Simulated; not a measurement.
Molecule: C$_{5}$H$_{10}$N (charge -1, singlet). It need not be the lowest isomer of its formula. Whether it binds its extra electron was not tested at this geometry. 
Coordinates optimised at B3LYP-D3(BJ)/def2-TZVP:
```xyz
16

C     -1.6143     0.3041     0.1546
C     -1.1642    -1.1627    -0.1000
C      0.2966    -1.0378    -0.5401
C      0.8768     0.1507     0.3068
C     -0.3150     1.1363     0.2446
N      2.0782     0.7660    -0.0941
H     -2.2168     0.3736     1.0658
H     -2.2528     0.6541    -0.6633
H     -1.2229    -1.7331     0.8327
H     -1.8094    -1.6743    -0.8225
H      0.3759    -0.7437    -1.5936
H      0.8749    -1.9573    -0.4022
H      0.8584    -0.2686     1.3631
H     -0.3066     1.8226     1.0943
H     -0.1602     1.7339    -0.6596
H      2.8325     0.0864     0.0485
```
Charge -1, spin multiplicity 1.

Total electronic energies in hartree. Cores are frozen in the correlated levels unless marked. No spin-orbit coupling. No relativistic terms. CBS(X,Y): correlation extrapolated as X^-3; Hartree-Fock from the larger set. [CCSD(T)-MP2]/basis is that difference in the basis named.

```json
[
 {"level": "SVWN5/def2-TZVPD", "program": "unnamed code", "energy (Eh)": "-249.07439"},
 {"level": "PBE/def2-TZVPD", "program": "unnamed code", "energy (Eh)": "-251.01551"},
 {"level": "BLYP/def2-TZVPD", "program": "unnamed code", "energy (Eh)": "___"},
 {"level": "r2SCAN-D3(BJ)/def2-TZVPD", "program": "unnamed code + dftd3", "energy (Eh)": "-251.20099"},
 {"level": "B97M-V/def2-TZVPD", "program": "unnamed code", "energy (Eh)": "-251.34932"},
 {"level": "BHLYP-D4/def2-TZVPD", "program": "unnamed code + dftd4", "energy (Eh)": "-251.19734"},
 {"level": "r2SCANh/def2-TZVPD", "program": "unnamed code", "energy (Eh)": "-251.18648"},
 {"level": "HSE06-D3(BJ)/def2-TZVPD", "program": "unnamed code + dftd3", "energy (Eh)": "-251.03979"},
 {"level": "HSE06-D4/def2-TZVPD", "program": "unnamed code + dftd4", "energy (Eh)": "-251.04275"},
 {"level": "HSE06/def2-TZVPD", "program": "unnamed code", "energy (Eh)": "-251.03155"},
 {"level": "B2GP-PLYP-D4/def2-TZVPD", "program": "unnamed code + dftd4", "energy (Eh)": "-251.06808"},
 {"level": "B2PLYP-D3(BJ)/def2-TZVPD", "program": "unnamed code + dftd3", "energy (Eh)": "___"},
 {"level": "RPA@PBE/cc-pVTZ", "program": "unnamed code", "energy (Eh)": "-251.33317"},
 {"level": "MP2/aug-cc-pVDZ", "program": "unnamed code", "energy (Eh)": "-250.50341"},
 {"level": "MP2/cc-pVDZ", "program": "unnamed code", "energy (Eh)": "-250.41565"},
 {"level": "MP2/cc-pwCVTZ", "program": "unnamed code", "energy (Eh)": "-250.71358"},
 {"level": "RI-MP2/aug-cc-pVTZ", "program": "unnamed code", "energy (Eh)": "-250.73583"},
 {"level": "SCS-MP2/6-31G*", "program": "unnamed code", "energy (Eh)": "-250.31491"},
 {"level": "SCS-MP2/aug-cc-pVDZ", "program": "unnamed code", "energy (Eh)": "-250.49004"},
 {"level": "SCS-MP2/aug-cc-pVTZ", "program": "unnamed code", "energy (Eh)": "-250.73105"},
 {"level": "CCSD/aug-cc-pVTZ", "program": "unnamed code", "energy (Eh)": "-250.77743"},
 {"level": "CCSD(T)/aug-cc-pVTZ", "program": "unnamed code", "energy (Eh)": "-250.83128"},
 {"level": "RI-MP2/CBS(aug-cc-pVTZ,aug-cc-pVQZ)+[CCSD(T)-MP2]/aug-cc-pVTZ", "program": "unnamed code", "energy (Eh)": "-250.9452"}
]
```

Problem. What belongs in the gaps?

Solution. 
- BLYP/def2-TZVPD, energy (Eh): -251.21873
- B2PLYP-D3(BJ)/def2-TZVPD, energy (Eh): -251.12268
